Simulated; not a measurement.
The numbers below are computed, except where a source is named.
Species: Cn. Configuration: [Rn] 5f14 6d10 7s2 (a chosen configuration; the ground configuration is not known). Code: a radial shooting solver on a logarithmic mesh with Libxc functionals. Model: Dirac Kohn-Sham, PBE, spin-unpolarised, spherical densities, finite nucleus; Fermi nuclear charge, rms radius 6.07 fm (estimated from 0.836 A^(1/3) + 0.57 fm).

Normalised radial functions P(r) = r R(r) (large component), r in bohr:

r           6d5/2
0.002233   0.0001
0.002642   0.0002
0.0031     0.0003
0.003638   0.0005
0.00427    0.0008
0.005011   0.0012
0.00588    0.0019
0.0069     0.0029
0.008162   0.0045
0.009579   0.0068
0.01124    0.0102
0.01319    0.0150
0.01548    0.0220
0.01817    0.0316
0.02132    0.0447
0.02522    0.0628
0.02959    0.0848
0.03473    0.1111
0.04075    0.1404
0.04782    0.1696
0.05612    0.1936
0.06586    0.2050
0.07791    0.1937
0.09143    0.1523
0.1073     0.0773
0.1259    -0.0260
0.1478    -0.1400
0.1734    -0.2353
0.2035    -0.2765
0.2407    -0.2311
0.2825    -0.0982
0.3315     0.0928
0.389      0.2818
0.4565     0.3967
0.5357     0.3825
0.6286     0.2269
0.7436    -0.0481
0.8727    -0.3449
1.024     -0.6030
1.202     -0.7721
1.41      -0.8342
1.655     -0.8011
1.942     -0.7019
2.297     -0.5625
2.696     -0.4243
3.164     -0.2991
3.713     -0.1970
4.357     -0.1208
5.113     -0.0683
6         -0.0350
7.098     -0.0153
8.329     -0.0060
9.775     -0.0020
11.47     -0.0006

6d5/2: eigenvalue -6.981 eV, 3 radial nodes at r = 0.121, 0.308, 0.724 bohr, <r> = 1.83 bohr, 90 % of the charge inside 2.82 bohr.

Run time: the calculation behind this took 0.16 s on one thread (processor not recorded).
